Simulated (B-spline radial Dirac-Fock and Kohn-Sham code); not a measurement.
# Compton profile of Po²¹⁺

System: the Po²¹⁺ ion in the configuration [Kr] 4d10 4f14 5s2 5p1.

These are calculated numbers from a B-spline atomic structure program; the model is the impulse approximation on Dirac-Fock orbitals of the configuration average with a finite nucleus. pz is in atomic units of momentum; subshell profiles are per electron, for a selection of subshells; open shells are spread over both j values by their weights.

```csv
pz,J total,J 2p1/2,J 3p3/2,J 5p1/2,J 5p3/2
0,3.773,0.0147,0.0425,0.166,0.176
0.2,3.765,0.0147,0.0425,0.166,0.176
0.29,3.756,0.0147,0.0425,0.166,0.176
0.42,3.737,0.0147,0.0425,0.166,0.176
0.6,3.700,0.0147,0.0425,0.166,0.175
0.85,3.633,0.0147,0.0425,0.163,0.172
1.2,3.515,0.0147,0.0425,0.156,0.163
1.7,3.330,0.0147,0.0424,0.135,0.136
2.5,3.059,0.0147,0.0422,0.0829,0.0768
3.6,2.752,0.0147,0.0415,0.0282,0.0245
5.1,2.268,0.0147,0.0392,0.0147,0.0165
7.3,1.524,0.0146,0.0327,0.00944,0.00794
10,0.9413,0.0144,0.0219,0.00211,0.00182
15,0.4641,0.0134,0.00679,0.00128,0.00123
21,0.2351,0.0113,0.00200,0.000373,0.000252
31,0.09439,0.00710,0.00167,8.22e-05,0.000106
44,0.03724,0.00321,0.000807,6.31e-05,5.94e-05
62,0.01426,0.00101,0.000199,2.22e-05,1.49e-05
89,0.004963,0.000215,2.84e-05,4.53e-06,2.09e-06
```

J(0) = 3.773. The 5s1/2 subshell gives the largest part, 13 %.

Mean momentum ⟨p⟩ by subshell (a.u.): 1s1/2 94.3, 2s1/2 33.6, 2p1/2 44.0, 2p3/2 37.2, 3s1/2 16.9, 3p1/2 20.1, 3p3/2 18.1, 3d3/2 21.7, 3d5/2 21.1, 4s1/2 8.91, 4p1/2 10.0, 4p3/2 9.18, 4d3/2 10.3, 4d5/2 10.0, 4f5/2 10.8, 4f7/2 10.7, 5s1/2 4.77, 5p1/2 5.18, 5p3/2 4.88.
